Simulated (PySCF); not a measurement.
# How the method changes the constants of AtO

State: ²Π (doublet), unpaired electrons π ↑. Set-up: At aug-cc-pVDZ-PP with ECP60, O aug-cc-pVDZ; scalar-relativistic core potentials (PySCF 2.14). De refers to At + O in their high-spin ground configurations, without counterpoise correction. The functionals are run spin-unrestricted. A positive dipole means At(−)O(+).

| Level | Re (Å) | ωe (cm⁻¹) | De (eV) | μ (D) |
| --- | --- | --- | --- | --- |
| ROHF | 2.059 | 624 | -0.253 | -2.27 |
| ROHF-MP2 | 2.057 | 562 | 1.69 | n/a |
| ROHF-SCS-MP2 | 2.071 | 551 | 1.60 | n/a |
| PBE | 2.029 | 620 | 2.86 | -2.91 |
| TPSS | 2.031 | 615 | 2.56 | -2.78 |
| r²SCAN | 2.022 | 618 | 2.35 | -2.72 |
| PBE0 | 2.014 | 619 | 2.11 | -2.69 |
| B97-3 | 2.017 | 614 | 2.08 | -2.79 |
| M06-2X | 2.027 | 572 | 1.54 | -2.57 |

The bond length runs from 2.014 Å (PBE0) to 2.071 Å (ROHF-SCS-MP2). De spans -0.25 eV (ROHF, mean field) to 2.86 eV (PBE, GGA).

Correlated steps freeze 5 core orbitals. Correlated levels converge slowly with the basis: in double zeta they bind strong bonds too weakly, by up to about 1 eV, and carry superposition errors of some tenths. Spin–orbit coupling is left out, which matters for elements this heavy, above all for dissociation energies. A negative De means that the minimum lies above the separated atoms at that level. The state was picked by a PBE0 search and need not be the measured ground state.
